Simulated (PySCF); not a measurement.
**Correlation energy of Pu⁺ (plutonium, charge +1)**

[Rn] 5f6 7s1, high-spin 8F determinant. All numbers are calculated (PySCF 2.14, the spin-free X2C one-electron Hamiltonian (Gaussian nucleus), in cc-pVDZ-X2C). Frozen: [Xe] 4f14 5d10; 15 electrons correlated.

MP2 pair energies summed by pair of shells (mhartree):

```csv
pair,energy,share (%)
5f-6p,-162.82,38.6
6p-6p,-99.13,23.5
5f-5f,-73.07,17.3
6s-6p,-26.21,6.2
5f-6s,-24.66,5.9
6p-7s,-19.77,4.7
5f-7s,-10.76,2.6
6s-6s,-4.14,1.0
6s-7s,-0.92,0.2
```

Total MP2 correlation energy: -421.49 mhartree.

Same-spin part -191.31 and opposite-spin part -230.18 mhartree; SCS-MP2 scales them by 1/3 and 6/5 to -339.98 mhartree.
